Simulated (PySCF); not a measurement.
**J couplings in Ga(AsMe3)H3**

Geometry (Å), atoms numbered from 1 in this order:
```xyz
17

Ga    0.0235    0.0107   -2.5832
As   -0.0091   -0.0031   -0.0375
C     0.7155    1.5797    0.8186
C    -1.7454   -0.1666    0.8133
C     0.9966   -1.4245    0.8178
H     0.6708    1.4944    1.9138
H     0.1390    2.4558    0.4910
H     1.7590    1.7111    0.4999
H    -2.3779    0.6755    0.4996
H    -2.2186   -1.1008    0.4801
H    -1.6494   -0.1696    1.9086
H     0.6010   -2.3935    0.4835
H     2.0479   -1.3519    0.5072
H     0.9275   -1.3537    1.9129
H     1.5937    0.0029   -2.7878
H    -0.7444    1.3725   -2.8292
H    -0.7582   -1.3394   -2.8484
```

Method: PBE/pcJ-1 (pcSseg-1 on As, pcSseg-1 on Ga) (without the spin–dipole term)//PBE0-D3(BJ)/def2-SVP, PySCF; isolated molecule, single conformer, non-relativistic. Couplings are averaged over pairs made equivalent by symmetry, fast rotation or ring inversion, so a value needn't be that of the named pair in this geometry, while other rotamers aren't included; one pair stands for each set, and the list holds those of at least 1.5 Hz over up to four bonds.

Isotopes: $^{13}$C, $^{1}$H.

```tsv
pair	bonds	J (Hz)
C3, H6	1	130.1
H6, H7	2	-11.2
H15, H16	2	10.5
C3, H9	3	?
C3, H15	3	?
```

Task: Estimate the withheld couplings, with signs.

Result: 
- $^{3}J$(C3,H9) = 3.3 Hz (mean over equivalent pairs that range from 0.2 to 7.5 Hz in this conformer)
- $^{3}J$(C3,H15) = 2.4 Hz (mean over equivalent pairs that range from -0.6 to 8.2 Hz in this conformer)

Relativistic effects of the heavier atoms present are left out.

Time and hardware: the PySCF run behind this (17 atoms in its input) took 3.1 min of wall time on one thread of Intel Xeon at 2.5 GHz, with a peak memory of 1.4 GiB. The host was shared, so the time is rough.
